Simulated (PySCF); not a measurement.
Phenyldichloroborane, C6H5BCl2.
Bonds: Cl1–B2, B2–Cl3, B2–C4, C4–C5 (aromatic), C5–C6 (aromatic), C6–C7 (aromatic), C7–C8 (aromatic), C8–C9 (aromatic), C4–C9 (aromatic). Hydrogens: H10 on C5; H11 on C6; H12 on C7; H13 on C8; H14 on C9.

Torsions of this conformer, `[Cl:1][B:2]([Cl:3])[c:4]1[cH:5][cH:6][cH:7][cH:8][cH:9]1`: Cl1–B2–C4–C5 -179°.

The closed-shell ground state was solved at several levels (PySCF, density fitting, gas phase, non-relativistic). Geometry: PBE0-D3(BJ)/def2-SVP; no solvent, vibrations or thermal averaging.

```tsv
level	basis functions	total energy (Eh)	HOMO (eV)	LUMO (eV)	gap (eV)	dipole (D)
PBE0/def2-SVPD	234	-1175.9371	-7.76	-2.21	5.55	2.59
wB97X-D/pcSseg-1	192	-1176.8274	-9.56	-0.50	9.06	2.72
```

Question: Estimate the row for PBE0/pcSseg-1, a basis of 192 functions; the other rows only guide the guess.

Answer: Total energy -1176.3113 Eh, HOMO -7.78 eV, LUMO -2.18 eV, gap 5.60 eV, dipole 2.69 D.

Question: Over all these levels, which gives the widest orbital gap and which the narrowest?

Answer: wB97X-D/pcSseg-1 (range-separated hybrid) has the widest, 9.06 eV, and PBE0/def2-SVPD (global hybrid, 25 % exact exchange) the narrowest, 5.55 eV. Functional and basis both differ between the two, so the spread mixes both effects.

Question: How far do the dipole and the HOMO energy spread over the levels?

Answer: The dipole runs from 2.59 to 2.72 D (mean 2.67 D) and the HOMO from -9.56 to -7.76 eV.

wB97X-D is run here without its empirical dispersion term; that term would change no orbital, density or response property at a fixed geometry.

Wall times with 14 atoms in the input: PBE0/pcSseg-1 NMR shielding, 32 s; wB97X-D/pcSseg-1 NMR shielding, 44 s; TDDFT PBE0/def2-SVPD, 55 s. They ran on one thread (processor not recorded). The times give a sense of scale, and aren't a controlled comparison.
